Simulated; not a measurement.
`[F][In]([Cl])[O][SiH3]` + NH₃ → `[NH2][In]([Cl])[O][SiH3]` + H–F at 700 K and 1 bar (ligand exchange at the In–F bond).

Computed with an electronic-structure code on PBE0-D4/def2-TZVP structures; ΔE is electronic, products minus reactants. CCSD(T)/CBS is the MP2 limit (def2-TZVPP, def2-QZVPP) plus CCSD(T) − MP2 in def2-TZVPP, frozen cores. This one scheme is used for every species. def2 core potentials past Kr. For In outer-core shells are correlated without core-valence functions, which leaves a few kJ/mol of doubt a bond. One conformer a species, not always the lowest.

```csv
species,CCSD(T)/CBS energy (Eh),H − E (kJ/mol),S (J/(mol·K))
`[F][In]([Cl])[O][SiH3]`,-1115.57293,162.1,523.4
NH₃,-56.50880,116.9,226.5
`[NH2][In]([Cl])[O][SiH3]`,-1071.67545,234.7,554.6
H–F,-100.39570,45.2,198.5
```

H − E and S are ideal-gas, rigid-rotor, harmonic terms from PBE0-D4/def2-TZVP, for one conformer and one mirror image of each species. 1 Eh = 2625.50 kJ/mol, R = 8.31446 J/(mol·K).

Task: By hand: ΔE, ΔH, ΔS and ΔG.

Result: ΔE = (-1071.67545) + (-100.39570) − (-1115.57293) − (-56.50880) = 0.01058 Eh = 27.8 kJ/mol. Δ(H − E) = 234.7 + 45.2 − 162.1 − 116.9 = 0.9, so ΔH = 28.7 kJ/mol. ΔS = 554.6 + 198.5 − 523.4 − 226.5 = 3.2 J/(mol·K). ΔG = 28.7 − 700 × (3.2)/1000 = 26.5 kJ/mol.

Task: By hand: the equilibrium constant, and the temperature at which ΔG would vanish if ΔH and ΔS stayed fixed.

Result: log₁₀ K = −ΔG/(RT ln 10) = -2.0. ΔG = 0 at ΔH/ΔS = 8969 K, far beyond where these terms or the molecules hold.

The number of gas molecules stays the same, so ΔS is small and ΔH decides. A doubt of 5 kJ/mol in ΔE shifts log₁₀ K by 0.4 here. Other conformers and mirror images would add mixing entropy, several J/(mol·K) or more a flexible species. Modes under 60 cm⁻¹, often nearly free rotors, make the harmonic entropy too high. These are equilibria of isolated gas molecules and say nothing of rates. Largest T1 diagnostic: 0.015 (customary marks: 0.02 for closed shells, 0.045 for open ones).

Wall times of runs on species here (2 to 10 atoms): PBE0-D4/def2-TZVPP single point (4 runs), 0.15 to 4.4 s each on 2 to 4 threads; CCSD(T)/def2-QZVPP single point (2 runs), 0.75 to 10 s each on 2 threads; MP2/def2-QZVPP single point (2 runs), 18 to 32 s each on 4 threads; PBE0-D4/def2-TZVP relaxation (4 runs), 0.76 to 81 s each on 2 to 4 threads; PBE0-D4/def2-TZVP vibrational analysis (4 runs), 1.2 s to 3.5 min each on 2 to 4 threads; CCSD(T)/def2-TZVPP single point (4 runs), 0.25 s to 6 min each on 2 to 4 threads. They ran on AMD EPYC 7R13 or Arm Neoverse V1 (where recorded). Some hosts were shared, and the program was a development build.
